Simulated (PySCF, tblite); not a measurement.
Isomers of C5H8NOSi (doublet state). All values are computed: GFN2-xTB (tblite) harmonic vibrations without scaling, gas phase. Errors from tens to a few hundred cm⁻¹ against measured bands are possible. Modes of hydrogen on silicon can be 10 to 20 % off. One conformer each. Open shells enter through the occupations alone, without spin polarisation, and single modes of such species can be off by tens of per cent.

Electronic energies: B3LYP/pcH-1 single points on the GFN2-xTB geometries (PySCF, gas phase).

```csv
SMILES,"electronic energy, lowest = 0 (kJ/mol)"
N#C[C@H]1CCC[Si]1O,0.0
N#C[C@@H]1C[CH]C[Si@H]1O,40.5
N#C[C@@H]1[CH]CC[Si@H]1O,46.5
```

**Question.** How do GFN2-xTB zero-point energies change the relative energies?

**Answer.** 
| SMILES | ZPE (kJ/mol) | of it from modes above 1550 cm⁻¹ | electronic (kJ/mol) | with ZPE, lowest = 0 (kJ/mol) | lowest mode (cm⁻¹) | rings |
| --- | --- | --- | --- | --- | --- | --- |
| N#C[C@H]1CCC[Si]1O | 322.0 | 160.0 | 0.0 | 0.0 | 65 | 1 |
| N#C[C@@H]1C[CH]C[Si@H]1O | 305.8 | 156.9 | 40.5 | 24.2 | 44 | 1 |
| N#C[C@@H]1[CH]CC[Si@H]1O | 305.4 | 156.6 | 46.5 | 29.9 | 37 | 1 |

The zero-point energies span 16.6 kJ/mol, from `N#C[C@@H]1[CH]CC[Si@H]1O` to `N#C[C@H]1CCC[Si]1O`. The order is unchanged.

**Question.** And how do the electronic energies of GFN2-xTB itself compare?

**Answer.** `N#C[C@H]1CCC[Si]1O` 0.0; `N#C[C@@H]1C[CH]C[Si@H]1O` 52.8; `N#C[C@@H]1[CH]CC[Si@H]1O` 52.3 kJ/mol, lowest = 0. Against the energies above, taken from the same isomer `N#C[C@H]1CCC[Si]1O`, the largest difference is 12.3 kJ/mol.

**Question.** What do entropy and thermal enthalpy add at 298.15 K and 1 bar (rigid rotor, harmonic oscillator, one conformer each)?

**Answer.** 
```tsv
SMILES	point group	symmetry number	S (J/(mol K))	H − H(0) (kJ/mol)	ZPE + H − H(0) − TS (kJ/mol)
N#C[C@H]1CCC[Si]1O	C1	1	389.7	25.73	231.6
N#C[C@@H]1C[CH]C[Si@H]1O	C1	1	402.1	27.44	213.3
N#C[C@@H]1[CH]CC[Si@H]1O	C1	1	407.6	27.85	211.7
```

S holds R ln(2S + 1) for the spin.

Wall-clock times with 16 atoms in the input: PySCF (3 runs), 97 s to 2.8 min each. They ran on one thread of Arm Neoverse N1 or Arm Neoverse V2. The times give a sense of scale. The hosts were shared, so the times are rough.
